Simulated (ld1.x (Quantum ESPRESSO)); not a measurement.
**Transferability test, TM potential for Fr**

Fr (Z = 87), norm-conserving Troullier–Martins (Kleinman–Bylander form), made with ld1.x (Quantum ESPRESSO) 7.5 (PBE, fully relativistic). Core [Rn], reference 6d0 7s0.75 7p0.25. Waves: 7p (bound): rc 4.20 bohr; 6d (bound, empty): rc 4.20 bohr; 7s (bound): rc 4.20 bohr. Local part: the s channel. Core correction: none.

Open shells are filled in proportion to 2j + 1 (rel_dist='average').

Energies are relative to the spin-unpolarised reference configuration 6d0 7s0.75 7p0.25; without spin polarisation the order of configurations can differ from experiment.

```tsv
valence configuration	charge	ΔE all-electron (eV)	error AE − PS (meV)
6d0 7s1 7p0	0	-0.388	+7.0
6d0 7s0.5 7p0	+0.5	1.146	+13
6d0 7s0 7p1	0	1.199	+94
6d0.5 7s0.5 7p0	0	0.578	+17
6d1 7s0 7p0	0	1.536	+53
```

These tests converged, but a pseudo level misses the all-electron one widely, so the file describes the atom poorly there or has found another state: 6d0 7s0 7p1: empty 7s by 2.0 eV.

Note: ghost state, extra bound levels that the all-electron valence spectrum of the same l lacks: p3/2 at -29.3 eV. A true bound ghost makes a file unfit for plane-wave use.

The run behind this took 1.8 s (wall time) on one thread (processor not recorded).
